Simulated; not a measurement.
Mulliken charges of `[OH][SnH]1[CH2][SiH2]1` from PBE/def2-TZVPP (PBE0-D4/def2-TZVP geometry).

```
atom   x (Å)   y (Å)   z (Å)  charge (e)
  O1  -2.083   1.269  -0.715      -0.501
 Sn2  -0.457   1.048   0.382       0.667
  C3   1.020  -0.186  -0.710      -0.448
 Si4   0.484  -1.210   0.763       0.053
  H5  -2.762   0.634  -0.477       0.177
  H6   0.046   2.609   0.812      -0.093
  H7   2.050   0.166  -0.733       0.112
  H8   0.690  -0.533  -1.688       0.115
  H9  -0.363  -2.402   0.511      -0.041
 H10   1.459  -1.447   1.856      -0.040
```

Problem. By hand: the dipole of these point charges (1 e Å = 4.8032 D).

Solution. Σ q r = (0.080, 0.066, 0.440) e Å, of length 0.452 e Å = 2.17 D.

Problem. How does the dipole of the full density compare? (An estimate is asked.)

Solution. The program gave: (0.120, -0.247, 0.201) e Å, 1.63 D; the point charges give 1.33 times that, at 58° from its direction.

Point charges leave out the atoms' own dipoles, such as those of lone pairs, and Mulliken's split depends on the basis, so the two needn't agree.

Wall times of runs on this molecule (10 atoms): PBE0-D4/def2-TZVPP single point, 3 s; PBE0-D4/def2-TZVP relaxation, 51 s; PBE0-D4/def2-TZVP vibrational analysis, 2.2 min. They ran on 4 threads of Arm Neoverse V1. The hosts were shared with other jobs. The program was a development build.
